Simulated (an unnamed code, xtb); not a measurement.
Species: CdCl$_{2}$ (charge 0, singlet). SMILES: [Cl][Cd][Cl]

Atoms: Cd1, Cl2, Cl3. Bonds: Cd1-Cl2, Cd1-Cl3.

Optimised bond lengths (Å) and angles (degrees) at several levels: GFN1-xTB with xtb; PBE/def2-TZVP with the unnamed code; r2SCAN/def2-TZVP with the unnamed code; B3LYP-D3(BJ)/def2-TZVP with the unnamed code; MP2/def2-TZVP with the unnamed code.

```json
[
 {"coordinate": "Cd1-Cl2", "GFN1-xTB": "2.234", "PBE/def2-TZVP": "2.277", "r2SCAN/def2-TZVP": "2.263", "B3LYP-D3(BJ)/def2-TZVP": "2.285", "MP2/def2-TZVP": "2.256"},
 {"coordinate": "Cl2-Cd1-Cl3", "GFN1-xTB": "180.0", "PBE/def2-TZVP": "180.0", "r2SCAN/def2-TZVP": "180.0", "B3LYP-D3(BJ)/def2-TZVP": "180.0", "MP2/def2-TZVP": "180.0"}
]
```
